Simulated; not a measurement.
## Nudged elastic band run: C$_{2}$H$_{2}$Se

input.yaml

```yaml
crystal:
  periodic: [false, false, false]
  atoms:
    - { symbol: C, position_ang: [-0.521108, -0.27592, -0.298424] }
    - { symbol: C, position_ang: [0.369815, 0.525786, 0.153281] }
    - { symbol: Se, position_ang: [0.794279, -1.312655, 0.762288] }
    - { symbol: H, position_ang: [-1.425486, -0.461472, -0.868103] }
    - { symbol: H, position_ang: [0.782509, 1.524261, 0.250958] }
basis:
  gaussian: { orbitals: def2-SVPD }
hamiltonian:
  xc: pbe0
  dispersion: d4
neb:
  order_check: false
  images: 9
  f_tol: 0.03
  max_iterations: 60
  final_atoms:
    - { symbol: C, position_ang: [0.20283214, -0.00151887, 0.13545016] }
    - { symbol: C, position_ang: [0.62266019, 1.13507313, 0.21354254] }
    - { symbol: Se, position_ang: [-0.30989051, -1.75378611, 0.10468811] }
    - { symbol: H, position_ang: [-1.50225014, -1.52286098, -0.73092297] }
    - { symbol: H, position_ang: [0.98665732, 2.14309284, 0.27724215] }
  initial_path:
    images:
      - { positions_ang: [[-0.521108, -0.27592, -0.298424], [0.369815, 0.525786, 0.153281], [0.794279, -1.312655, 0.762288], [-1.425486, -0.461472, -0.868103], [0.782509, 1.524261, 0.250958]] }
      - { positions_ang: [[-0.5380159, -0.1540965, -0.33137113], [0.38209215, 0.57061086, 0.15337393], [0.69379138, -1.29590357, 0.69239191], [-1.38462103, -0.6422785, -0.80872223], [0.84676241, 1.52166772, 0.29432753]] }
      - { positions_ang: [[-0.55492381, -0.032273, -0.36431826], [0.3943693, 0.61543572, 0.15346685], [0.59330376, -1.27915215, 0.62249581], [-1.34375607, -0.82308501, -0.74934147], [0.91101581, 1.51907443, 0.33769707]] }
      - { positions_ang: [[-0.57183171, 0.08955049, -0.3972654], [0.40664645, 0.66026059, 0.15355978], [0.49281614, -1.26240072, 0.55259972], [-1.3028911, -1.00389151, -0.6899607], [0.97526922, 1.51648115, 0.3810666]] }
      - { positions_ang: [[-0.58873961, 0.21137399, -0.43021253], [0.4189236, 0.70508545, 0.15365271], [0.39232852, -1.2456493, 0.48270362], [-1.26202614, -1.18469801, -0.63057994], [1.03952263, 1.51388787, 0.42443613]] }
      - { positions_ang: [[-0.60564752, 0.33319749, -0.46315966], [0.43120076, 0.74991031, 0.15374563], [0.2918409, -1.22889787, 0.41280753], [-1.22116117, -1.36550452, -0.57119917], [1.10377603, 1.51129459, 0.46780567]] }
      - { positions_ang: [[-0.44395158, 0.26625422, -0.34343769], [0.46949264, 0.82694288, 0.16570502], [0.17149462, -1.33387552, 0.35118364], [-1.27737897, -1.39697581, -0.60314393], [1.08035229, 1.63765424, 0.42969296]] }
      - { positions_ang: [[-0.28225565, 0.19931094, -0.22371573], [0.50778453, 0.90397544, 0.1776644], [0.05114834, -1.43885317, 0.28955976], [-1.33359676, -1.4284471, -0.63508869], [1.05692855, 1.76401389, 0.39158026]] }
      - { positions_ang: [[-0.12055972, 0.13236767, -0.10399377], [0.54607641, 0.981008, 0.18962378], [-0.06919794, -1.54383082, 0.22793588], [-1.38981455, -1.4599184, -0.66703345], [1.0335048, 1.89037354, 0.35346756]] }
      - { positions_ang: [[0.04113621, 0.0654244, 0.0157282], [0.5843683, 1.05804057, 0.20158316], [-0.18954422, -1.64880847, 0.16631199], [-1.44603234, -1.49138969, -0.69897821], [1.01008106, 2.01673319, 0.31535486]] }
      - { positions_ang: [[0.20283214, -0.00151887, 0.13545016], [0.62266019, 1.13507313, 0.21354254], [-0.30989051, -1.75378611, 0.10468811], [-1.50225014, -1.52286098, -0.73092297], [0.98665732, 2.14309284, 0.27724215]] }
```

Run as:

```bash
$ dft run input.yaml --threads 2 --pin off --max-ram 3072MiB --backend cpu --events-out ev --progress --plain --runs-dir out
```

Output, in part (warnings, iteration lines, the closing report on the highest movable image, with atoms numbered from 0):

```
NEB end point (image 0): max|allowed force component| = 2.535e-3 eV/Å (the criterion of neb.relax_end_points is 1.000e-2)
NEB end point (image 10): max|allowed force component| = 4.313e-3 eV/Å (the criterion of neb.relax_end_points is 1.000e-2)
NEB iter   1: max|band force component| = 1.111e1 eV/Å  barrier→ = 4.0100 eV  barrier← = 4.2980 eV  Δτ_max = 0.2000 Å  (291 SCF iters)
NEB iter   2: max|band force component| = 1.879e0 eV/Å  barrier→ = 2.4603 eV  barrier← = 2.7484 eV  Δτ_max = 0.2000 Å  (304 SCF iters)
NEB iter   3: max|band force component| = 2.878e0 eV/Å  barrier→ = 2.1508 eV  barrier← = 2.4388 eV  Δτ_max = 0.0998 Å  (290 SCF iters)
NEB iter   4: max|band force component| = 1.182e0 eV/Å  barrier→ = 2.0602 eV  barrier← = 2.3482 eV  Δτ_max = 0.1516 Å  (277 SCF iters)
NEB iter   5: max|band force component| = 9.352e-1 eV/Å  barrier→ = 1.9950 eV  barrier← = 2.2830 eV  Δτ_max = 0.0882 Å  (279 SCF iters)
NEB iter   6: max|band force component| = 8.508e-1 eV/Å  barrier→ = 1.9885 eV  barrier← = 2.2765 eV  Δτ_max = 0.0364 Å  (280 SCF iters)
NEB iter   7: max|band force component| = 5.804e-1 eV/Å  barrier→ = 1.9838 eV  barrier← = 2.2718 eV  Δτ_max = 0.1890 Å  (278 SCF iters)
NEB iter   8: max|band force component| = 9.059e-1 eV/Å  barrier→ = 1.9487 eV  barrier← = 2.2367 eV  Δτ_max = 0.1005 Å  (289 SCF iters)
NEB iter   9: max|band force component| = 7.211e-1 eV/Å  barrier→ = 1.9574 eV  barrier← = 2.2454 eV  CI = image 6  Δτ_max = 0.2000 Å  (288 SCF iters)
NEB iter  10: max|band force component| = 3.339e-1 eV/Å  barrier→ = 1.9852 eV  barrier← = 2.2732 eV  CI = image 6  Δτ_max = 0.2000 Å  (300 SCF iters)
NEB iter  11: max|band force component| = 9.803e-1 eV/Å  barrier→ = 1.8730 eV  barrier← = 2.1610 eV  CI = image 3  Δτ_max = 0.1010 Å  (300 SCF iters)
NEB iter  12: max|band force component| = 6.002e-1 eV/Å  barrier→ = 1.8627 eV  barrier← = 2.1507 eV  CI = image 3  Δτ_max = 0.1008 Å  (278 SCF iters)
NEB iter  13: max|band force component| = 6.896e-1 eV/Å  barrier→ = 1.8632 eV  barrier← = 2.1512 eV  CI = image 3  Δτ_max = 0.2000 Å  (276 SCF iters)
NEB iter  14: max|band force component| = 2.069e0 eV/Å  barrier→ = 1.8635 eV  barrier← = 2.1515 eV  CI = image 3  Δτ_max = 0.1001 Å  (296 SCF iters)
NEB iter  15: max|band force component| = 4.499e-1 eV/Å  barrier→ = 1.8634 eV  barrier← = 2.1515 eV  CI = image 3  Δτ_max = 0.0711 Å  (261 SCF iters)
NEB iter  16: max|band force component| = 2.783e-1 eV/Å  barrier→ = 1.8634 eV  barrier← = 2.1514 eV  CI = image 3  Δτ_max = 0.1860 Å  (254 SCF iters)
NEB iter  17: max|band force component| = 9.724e-1 eV/Å  barrier→ = 1.8634 eV  barrier← = 2.1514 eV  CI = image 3  Δτ_max = 0.0977 Å  (264 SCF iters)
NEB iter  18: max|band force component| = 3.728e-1 eV/Å  barrier→ = 1.8634 eV  barrier← = 2.1514 eV  CI = image 3  Δτ_max = 0.1935 Å  (249 SCF iters)
NEB iter  19: max|band force component| = 1.386e0 eV/Å  barrier→ = 1.8634 eV  barrier← = 2.1514 eV  CI = image 3  Δτ_max = 0.0963 Å  (261 SCF iters)
NEB iter  20: max|band force component| = 4.745e-1 eV/Å  barrier→ = 1.8634 eV  barrier← = 2.1514 eV  CI = image 3  Δτ_max = 0.1932 Å  (255 SCF iters)
NEB iter  21: max|band force component| = 7.304e-1 eV/Å  barrier→ = 1.8634 eV  barrier← = 2.1514 eV  CI = image 3  Δτ_max = 0.0965 Å  (251 SCF iters)
NEB iter  22: max|band force component| = 7.233e-1 eV/Å  barrier→ = 1.8634 eV  barrier← = 2.1514 eV  CI = image 3  Δτ_max = 0.0485 Å  (252 SCF iters)
NEB iter  23: max|band force component| = 4.734e-1 eV/Å  barrier→ = 1.8634 eV  barrier← = 2.1514 eV  CI = image 3  Δτ_max = 0.0966 Å  (239 SCF iters)
NEB iter  24: max|band force component| = 4.899e-1 eV/Å  barrier→ = 1.8634 eV  barrier← = 2.1514 eV  CI = image 3  Δτ_max = 0.0483 Å  (237 SCF iters)
NEB iter  25: max|band force component| = 3.695e-1 eV/Å  barrier→ = 1.8634 eV  barrier← = 2.1514 eV  CI = image 3  Δτ_max = 0.0466 Å  (240 SCF iters)
NEB iter  26: max|band force component| = 2.834e-1 eV/Å  barrier→ = 1.8634 eV  barrier← = 2.1514 eV  CI = image 3  Δτ_max = 0.0481 Å  (240 SCF iters)
NEB iter  27: max|band force component| = 1.768e-1 eV/Å  barrier→ = 1.8634 eV  barrier← = 2.1514 eV  CI = image 3  Δτ_max = 0.0478 Å  (233 SCF iters)
NEB iter  28: max|band force component| = 1.309e-1 eV/Å  barrier→ = 1.8634 eV  barrier← = 2.1514 eV  CI = image 3  Δτ_max = 0.0482 Å  (236 SCF iters)
NEB iter  29: max|band force component| = 1.905e-1 eV/Å  barrier→ = 1.8634 eV  barrier← = 2.1514 eV  CI = image 3  Δτ_max = 0.0243 Å  (232 SCF iters)
NEB iter  30: max|band force component| = 1.149e-1 eV/Å  barrier→ = 1.8634 eV  barrier← = 2.1514 eV  CI = image 3  Δτ_max = 0.0483 Å  (231 SCF iters)
NEB iter  31: max|band force component| = 1.284e-1 eV/Å  barrier→ = 1.8634 eV  barrier← = 2.1514 eV  CI = image 3  Δτ_max = 0.0484 Å  (234 SCF iters)
NEB iter  32: max|band force component| = 1.177e-1 eV/Å  barrier→ = 1.8634 eV  barrier← = 2.1514 eV  CI = image 3  Δτ_max = 0.0967 Å  (237 SCF iters)
NEB iter  33: max|band force component| = 1.011e-1 eV/Å  barrier→ = 1.8634 eV  barrier← = 2.1514 eV  CI = image 3  Δτ_max = 0.0970 Å  (236 SCF iters)
NEB iter  34: max|band force component| = 4.258e-1 eV/Å  barrier→ = 1.8634 eV  barrier← = 2.1514 eV  CI = image 3  Δτ_max = 0.0482 Å  (235 SCF iters)
NEB iter  35: max|band force component| = 3.169e-1 eV/Å  barrier→ = 1.8634 eV  barrier← = 2.1514 eV  CI = image 3  Δτ_max = 0.0482 Å  (233 SCF iters)
NEB iter  36: max|band force component| = 1.176e-1 eV/Å  barrier→ = 1.8634 eV  barrier← = 2.1514 eV  CI = image 3  Δτ_max = 0.0959 Å  (232 SCF iters)
NEB iter  37: max|band force component| = 7.848e-1 eV/Å  barrier→ = 1.8634 eV  barrier← = 2.1514 eV  CI = image 3  Δτ_max = 0.0494 Å  (235 SCF iters)
NEB iter  38: max|band force component| = 2.498e-1 eV/Å  barrier→ = 1.8634 eV  barrier← = 2.1514 eV  CI = image 3  Δτ_max = 0.0535 Å  (234 SCF iters)
NEB iter  39: max|band force component| = 9.031e-2 eV/Å  barrier→ = 1.8634 eV  barrier← = 2.1514 eV  CI = image 3  Δτ_max = 0.0236 Å  (228 SCF iters)
NEB iter  40: max|band force component| = 6.844e-2 eV/Å  barrier→ = 1.8634 eV  barrier← = 2.1514 eV  CI = image 3  Δτ_max = 0.0937 Å  (243 SCF iters)
NEB iter  41: max|band force component| = 9.156e-1 eV/Å  barrier→ = 1.8634 eV  barrier← = 2.1514 eV  CI = image 3  Δτ_max = 0.0470 Å  (243 SCF iters)
NEB iter  42: max|band force component| = 2.174e-1 eV/Å  barrier→ = 1.8634 eV  barrier← = 2.1514 eV  CI = image 3  Δτ_max = 0.0594 Å  (238 SCF iters)
NEB iter  43: max|band force component| = 1.242e-1 eV/Å  barrier→ = 1.8634 eV  barrier← = 2.1514 eV  CI = image 3  Δτ_max = 0.0205 Å  (236 SCF iters)
NEB iter  44: max|band force component| = 8.127e-2 eV/Å  barrier→ = 1.8634 eV  barrier← = 2.1514 eV  CI = image 3  Δτ_max = 0.0658 Å  (215 SCF iters)
NEB iter  45: max|band force component| = 4.877e-1 eV/Å  barrier→ = 1.8634 eV  barrier← = 2.1514 eV  CI = image 3  Δτ_max = 0.0341 Å  (235 SCF iters)
NEB iter  46: max|band force component| = 2.144e-1 eV/Å  barrier→ = 1.8634 eV  barrier← = 2.1514 eV  CI = image 3  Δτ_max = 0.0324 Å  (242 SCF iters)
NEB iter  47: max|band force component| = 2.302e-2 eV/Å  barrier→ = 1.8634 eV  barrier← = 2.1514 eV  CI = image 3  Δτ_max = 0.0000 Å  (455 SCF iters)
Total energy: -67431.88441009 eV, -2478.0760450980 hartree
Atom 0 at    -0.784858     0.472241    -0.605412 Å, force    -0.000002     0.000000     0.000003 eV/Å
Atom 1 at     0.302463     0.631732     0.090196 Å, force     0.000004    -0.000001    -0.000004 eV/Å
Atom 2 at     0.377405    -1.286428     0.477426 Å, force    -0.000000    -0.000000     0.000001 eV/Å
Atom 3 at    -0.903583    -1.199963    -0.390330 Å, force    -0.000000     0.000000    -0.000001 eV/Å
Atom 4 at     1.008582     1.382419     0.428120 Å, force    -0.000001     0.000001     0.000001 eV/Å
Dipole moment:     0.317777     0.009358     0.209848 e Å
```

The forces met the threshold. The profile has 2 maxima (images 3, 7) with wells between them (image 6): this band takes more than one step, which may be the mechanism or a detour left from its start path. A vibrational analysis at the climbing image gives one clearly imaginary mode, 631i cm⁻¹: a first-order saddle point. The orbitals stay closed-shell, which can raise the energy where a bond breaks towards radicals; this wasn't checked here.

Final band (atoms are numbered from 1 in the order of the input):

| image | path coordinate (Å) | energy (eV) | C1–H4 (Å) | C2–Se3 (Å) | Se3–H4 (Å) |
| --- | --- | --- | --- | --- | --- |
| 0 | 0.00 | 0.00 | 1.08 | 1.98 | 2.88 |
| 1 | 0.50 | 0.56 | 1.07 | 1.96 | 2.50 |
| 2 | 1.00 | 1.30 | 1.17 | 1.94 | 1.98 |
| 3 | 1.50 | 1.86 | 1.69 | 1.96 | 1.55 |
| 4 | 2.03 | 1.74 | 2.42 | 1.93 | 1.48 |
| 5 | 2.57 | 1.67 | 2.52 | 1.95 | 1.47 |
| 6 | 3.10 | 1.27 | 2.66 | 1.93 | 1.47 |
| 7 | 3.63 | 1.54 | 2.59 | 2.35 | 1.48 |
| 8 | 4.16 | 0.82 | 2.44 | 2.77 | 1.47 |
| 9 | 4.69 | -0.03 | 2.38 | 2.99 | 1.47 |
| 10 | 5.22 | -0.29 | 2.44 | 3.04 | 1.47 |

The run took 4.5 min on 2 threads of AMD EPYC 9R45 96-Core Processor (Zen 5) (shared host), peak memory 0.23 GiB.
